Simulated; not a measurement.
Q: Neutral copernicium, [Rn] 5f14 6d10 7s2. Calculated with a radial shooting solver on a logarithmic mesh with Libxc functionals: non-relativistic Kohn-Sham, exchange-only PBE, spin-polarised, spherical densities, point nucleus. Every spin shell is full or empty, so the densities are truly spherical. Functionals are evaluated on that one density, not self-consistently. Rank these orbital-free kinetic functionals by their error against the exact value of the orbitals, and give that value: Thomas-Fermi, von Weizsacker, TF + vW/9, LC94, APBEK, revAPBEK, Perdew 92, Thakkar, Pearson, LKT, DePristo-Kress.

A: Exact: 40935.6 hartree. From best to worst, with 100 (|E| - |E exact|)/|E exact| (equal figures are ties): LC94 +0.04, APBEK +0.05, revAPBEK +0.17, DePristo-Kress -0.20, Perdew 92 -0.61, TF + vW/9 -0.62, Pearson -0.74, Thakkar -0.86, Thomas-Fermi -4.13, LKT +14.03, von Weizsacker -68.40.

Cost: the calculation behind this needed 0.4 s (wall time) on one thread (processor not recorded).
